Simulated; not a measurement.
Species: Rh I. Configuration: [Ar] 3d10 4s2 4p5.75 4d8 5s1.25 (fractional occupations, a model configuration). Calculated with a radial shooting solver on a logarithmic mesh with Libxc functionals: Dirac Kohn-Sham, BLYP, spin-unpolarised, spherical densities, finite nucleus; open shells fill j = l - 1/2 first; Fermi nuclear charge, rms radius 4.4945 fm.

Normalised radial functions P(r) = r R(r) (large component), r in bohr:

r,4d5/2,5p3/2
0.005215,0.0001,0.0018
0.007124,0.0002,0.0032
0.009656,0.0006,0.0056
0.01319,0.0014,0.0095
0.01788,0.0032,0.0155
0.02442,0.0074,0.0247
0.03337,0.0165,0.0372
0.04522,0.0346,0.0510
0.06178,0.0701,0.0623
0.08372,0.1296,0.0621
0.1144,0.2208,0.0394
0.1563,0.3295,-0.0103
0.2118,0.4078,-0.0690
0.2893,0.3821,-0.0979
0.3921,0.1865,-0.0552
0.5357,-0.1783,0.0539
0.7318,-0.5773,0.1502
0.9918,-0.8165,0.1400
1.355,-0.8107,0.0025
1.836,-0.6308,-0.1878
2.509,-0.3986,-0.3565
3.427,-0.2060,-0.4445
4.645,-0.0861,-0.4350
6.346,-0.0257,-0.3403
8.6,-0.0052,-0.2122
11.75,-0.0006,-0.0998
16.05,0.0000,-0.0337

4d5/2: eigenvalue -6.452 eV, 1 radial node at r = 0.466 bohr, <r> = 1.58 bohr, 90 % of the charge inside 2.58 bohr. 5p3/2 (empty): eigenvalue -0.932 eV, 3 radial nodes at r = 0.148, 0.465, 1.36 bohr, <r> = 5.26 bohr, 90 % of the charge inside 8.47 bohr.

The run behind this needed 0.18 s on one thread of Arm Neoverse N1. The host was shared, so the time is rough.
